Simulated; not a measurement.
# Nudged elastic band run: BCl2H4NO

Input:

```yaml
crystal:
  periodic: [false, false, false]
  atoms:
    - { symbol: B, position_ang: [-0.187409, -0.280431, -0.141678] }
    - { symbol: O, position_ang: [-0.546478, 0.196353, 1.113635] }
    - { symbol: H, position_ang: [-1.378443, -0.188075, 1.440538] }
    - { symbol: "N", position_ang: [0.977157, 0.187551, -0.756744] }
    - { symbol: H, position_ang: [1.569597, 0.889469, -0.303547] }
    - { symbol: H, position_ang: [1.281366, -0.124047, -1.676529] }
    - { symbol: Cl, position_ang: [-1.248432, -1.485797, -0.942199] }
    - { symbol: Cl, position_ang: [1.566655, 2.260726, 1.905003] }
    - { symbol: H, position_ang: [0.540288, 1.428953, 1.791021] }
basis:
  gaussian: { orbitals: def2-SVP }
hamiltonian:
  xc: pbe
  dispersion: d4
neb:
  order_check: false
  images: 6
  f_tol: 0.05
  max_iterations: 60
  climbing: false
  final_atoms:
    - { symbol: B, position_ang: [0.15154733, 0.76219308, -0.45589213] }
    - { symbol: O, position_ang: [-0.10494554, -0.2878719, 2.2299686] }
    - { symbol: H, position_ang: [-0.9546736, -0.43565792, 1.77276129] }
    - { symbol: "N", position_ang: [1.28575219, 0.09261371, -0.90659356] }
    - { symbol: H, position_ang: [1.23818341, -0.83982133, -1.31617548] }
    - { symbol: H, position_ang: [2.22759107, 0.43680437, -0.72236074] }
    - { symbol: Cl, position_ang: [-1.47737701, 0.09640593, -0.75914941] }
    - { symbol: Cl, position_ang: [0.28960696, 2.37354526, 0.30169065] }
    - { symbol: H, position_ang: [-0.08138382, 0.68649079, 2.28525079] }
  initial_path:
    images:
      - { positions_ang: [[-0.187409, -0.280431, -0.141678], [-0.546478, 0.196353, 1.113635], [-1.378443, -0.188075, 1.440538], [0.977157, 0.187551, -0.756744], [1.569597, 0.889469, -0.303547], [1.281366, -0.124047, -1.676529], [-1.248432, -1.485797, -0.942199], [1.566655, 2.260726, 1.905003], [0.540288, 1.428953, 1.791021]] }
      - { positions_ang: [[-0.12854456, -0.20569215, -0.10006164], [-0.39154146, 0.14603127, 1.29928145], [-1.24289987, -0.21877749, 1.62779909], [1.08923251, 0.1414669, -0.75617741], [1.65859768, 0.38551817, -0.49682166], [1.42427837, 0.18502864, -1.4970617], [-1.34267316, -1.09392953, -0.94297593], [1.12247024, 2.199249, 1.54339468], [0.38538126, 1.34580718, 1.75212312]] }
      - { positions_ang: [[-0.06968013, -0.1309533, -0.05844528], [-0.23660493, 0.09570955, 1.48492789], [-1.10735674, -0.24947997, 1.81506017], [1.20130802, 0.09538279, -0.75561082], [1.74759835, -0.11843266, -0.69009632], [1.56719074, 0.49410429, -1.3175944], [-1.43691432, -0.70206207, -0.94375286], [0.67828549, 2.137772, 1.18178637], [0.23047453, 1.26266136, 1.71322524]] }
      - { positions_ang: [[-0.01081569, -0.05621445, -0.01682892], [-0.08166839, 0.04538782, 1.67057434], [-0.97181362, -0.28018246, 2.00232126], [1.31338352, 0.04929869, -0.75504422], [1.83659903, -0.62238349, -0.88337099], [1.7101031, 0.80317993, -1.1381271], [-1.53115549, -0.3101946, -0.94452979], [0.23410073, 2.07629501, 0.82017805], [0.07556779, 1.17951553, 1.67432736]] }
      - { positions_ang: [[0.03760664, 0.09273185, -0.06171666], [-0.01859232, -0.02378716, 1.83005057], [-0.91127513, -0.31555144, 2.04978173], [1.35746855, 0.03573622, -0.7764513], [1.78925423, -0.86942496, -1.0280322], [1.84527811, 0.88330156, -1.00181735], [-1.56386192, -0.08416561, -0.91837985], [0.05166529, 2.09241204, 0.59113343], [-0.01324246, 1.0734495, 1.74493162]] }
      - { positions_ang: [[0.07558687, 0.31588559, -0.19310848], [-0.04737673, -0.11181541, 1.96335658], [-0.92574129, -0.35558693, 1.95744158], [1.3335631, 0.05469538, -0.81983206], [1.60556396, -0.85955708, -1.12407996], [1.97271577, 0.73446916, -0.90866515], [-1.53503361, -0.02397509, -0.86530304], [0.13097918, 2.18612312, 0.4946525], [-0.03595625, 0.94446327, 1.92503801]] }
      - { positions_ang: [[0.1135671, 0.53903934, -0.32450031], [-0.07616113, -0.19984365, 2.09666259], [-0.94020744, -0.39562243, 1.86510144], [1.30965765, 0.07365455, -0.86321281], [1.42187368, -0.84968921, -1.22012772], [2.10015342, 0.58563677, -0.81551295], [-1.50620531, 0.03621542, -0.81222622], [0.21029307, 2.27983419, 0.39817158], [-0.05867003, 0.81547703, 2.1051444]] }
      - { positions_ang: [[0.15154733, 0.76219308, -0.45589213], [-0.10494554, -0.2878719, 2.2299686], [-0.9546736, -0.43565792, 1.77276129], [1.28575219, 0.09261371, -0.90659356], [1.23818341, -0.83982133, -1.31617548], [2.22759107, 0.43680437, -0.72236074], [-1.47737701, 0.09640593, -0.75914941], [0.28960696, 2.37354526, 0.30169065], [-0.08138382, 0.68649079, 2.28525079]] }
```

Launched with:

```bash
$ dft run input.yaml --threads 2 --pin off --max-ram 3072MiB --backend cpu --events-out ev --progress --plain --runs-dir out
```

Output, in part (warnings, iteration lines, the closing report on the highest movable image, with atoms numbered from 0):

```
NEB end point (image 0): max|allowed force component| = 2.964e-2 eV/Å (the criterion of neb.relax_end_points is 1.000e-2)
NEB end point (image 7): max|allowed force component| = 2.196e-2 eV/Å (the criterion of neb.relax_end_points is 1.000e-2)
NEB iter   1: max|band force component| = 9.583e1 eV/Å  barrier→ = 19.5290 eV  barrier← = 18.9910 eV  Δτ_max = 0.2000 Å  (222 SCF iters)
NEB iter   2: max|band force component| = 1.265e1 eV/Å  barrier→ = 4.0741 eV  barrier← = 3.5361 eV  Δτ_max = 0.1964 Å  (199 SCF iters)
NEB iter   3: max|band force component| = 6.972e0 eV/Å  barrier→ = 2.1445 eV  barrier← = 1.6066 eV  Δτ_max = 0.1992 Å  (190 SCF iters)
NEB iter   4: max|band force component| = 3.022e0 eV/Å  barrier→ = 1.5112 eV  barrier← = 0.9733 eV  Δτ_max = 0.1943 Å  (205 SCF iters)
NEB iter   5: max|band force component| = 2.401e0 eV/Å  barrier→ = 1.3598 eV  barrier← = 0.8219 eV  Δτ_max = 0.1976 Å  (188 SCF iters)
NEB iter   6: max|band force component| = 2.228e0 eV/Å  barrier→ = 1.2001 eV  barrier← = 0.6622 eV  Δτ_max = 0.1981 Å  (186 SCF iters)
NEB iter   7: max|band force component| = 1.957e0 eV/Å  barrier→ = 1.1253 eV  barrier← = 0.5874 eV  Δτ_max = 0.1784 Å  (193 SCF iters)
NEB iter   8: max|band force component| = 1.050e0 eV/Å  barrier→ = 1.0824 eV  barrier← = 0.5445 eV  Δτ_max = 0.1545 Å  (175 SCF iters)
NEB iter   9: max|band force component| = 7.702e-1 eV/Å  barrier→ = 1.0605 eV  barrier← = 0.5225 eV  Δτ_max = 0.1037 Å  (180 SCF iters)
NEB iter  10: max|band force component| = 5.600e-1 eV/Å  barrier→ = 1.0237 eV  barrier← = 0.4858 eV  Δτ_max = 0.0709 Å  (167 SCF iters)
NEB iter  11: max|band force component| = 5.669e-1 eV/Å  barrier→ = 1.0039 eV  barrier← = 0.4660 eV  Δτ_max = 0.0361 Å  (172 SCF iters)
NEB iter  12: max|band force component| = 3.237e-1 eV/Å  barrier→ = 0.9712 eV  barrier← = 0.4332 eV  Δτ_max = 0.0725 Å  (164 SCF iters)
NEB iter  13: max|band force component| = 4.756e-1 eV/Å  barrier→ = 0.9177 eV  barrier← = 0.3798 eV  Δτ_max = 0.0361 Å  (170 SCF iters)
NEB iter  14: max|band force component| = 3.709e-1 eV/Å  barrier→ = 0.8942 eV  barrier← = 0.3563 eV  Δτ_max = 0.0712 Å  (164 SCF iters)
NEB iter  15: max|band force component| = 3.863e-1 eV/Å  barrier→ = 0.8909 eV  barrier← = 0.3530 eV  Δτ_max = 0.0715 Å  (165 SCF iters)
NEB iter  16: max|band force component| = 1.605e-1 eV/Å  barrier→ = 0.8893 eV  barrier← = 0.3514 eV  Δτ_max = 0.0854 Å  (172 SCF iters)
NEB iter  17: max|band force component| = 1.496e-1 eV/Å  barrier→ = 0.8946 eV  barrier← = 0.3567 eV  Δτ_max = 0.0258 Å  (170 SCF iters)
NEB iter  18: max|band force component| = 1.034e-1 eV/Å  barrier→ = 0.8969 eV  barrier← = 0.3589 eV  Δτ_max = 0.0068 Å  (165 SCF iters)
NEB iter  19: max|band force component| = 3.245e-2 eV/Å  barrier→ = 0.8958 eV  barrier← = 0.3579 eV  Δτ_max = 0.0000 Å  (320 SCF iters)
Total energy: -29300.95921024 eV, -1076.7903900729 hartree
Atom 0 at     0.175575     0.630468     0.038228 Å, force     0.007019    -0.000912     0.004375 eV/Å
Atom 1 at     0.059172    -0.158450     1.506340 Å, force     0.009857     0.008381     0.007367 eV/Å
Atom 2 at    -0.866931    -0.501837     1.423411 Å, force    -0.003470     0.017534     0.011305 eV/Å
Atom 3 at     1.415834     0.181920    -0.560875 Å, force     0.022765     0.032198     0.005577 eV/Å
Atom 4 at     1.658460    -0.797243    -0.396798 Å, force    -0.081709    -0.091596    -0.061735 eV/Å
Atom 5 at     1.512607     0.390987    -1.558349 Å, force     0.058464     0.063273     0.048641 eV/Å
Atom 6 at    -1.497828     0.110131    -0.700750 Å, force    -0.000451    -0.040799     0.006045 eV/Å
Atom 7 at     0.110463     2.417980     0.554007 Å, force    -0.029314     0.003733    -0.026213 eV/Å
Atom 8 at     0.006949     0.610746     2.124286 Å, force     0.016840     0.008188     0.004637 eV/Å
Dipole moment:     0.054396    -0.523647     0.493989 e Å
```

The forces met the threshold. No image climbed, so the highest image needn't sit at the top of the path. The orbitals stay closed-shell, which can raise the energy where a bond breaks towards radicals; this wasn't checked here.

Final band (atoms are numbered from 1 in the order of the input):

| image | path coordinate (Å) | energy (kJ/mol) | B1–O2 (Å) | Cl8–H9 (Å) | B1–Cl8 (Å) |
| --- | --- | --- | --- | --- | --- |
| 0 | 0.00 | 0.0 | 1.39 | 1.33 | 3.70 |
| 1 | 1.07 | 3.4 | 1.39 | 1.32 | 3.63 |
| 2 | 2.14 | 8.6 | 1.39 | 1.32 | 3.48 |
| 3 | 3.20 | 50.2 | 1.42 | 1.39 | 2.67 |
| 4 | 4.27 | 78.6 | 1.70 | 2.31 | 1.90 |
| 5 | 5.34 | 86.4 | 1.67 | 2.40 | 1.86 |
| 6 | 6.41 | 71.7 | 1.80 | 2.46 | 1.84 |
| 7 | 7.48 | 51.9 | 2.90 | 2.63 | 1.79 |

Run time: 3.3 min on 2 threads of Arm Neoverse V1 (shared host), peak memory 0.14 GiB.
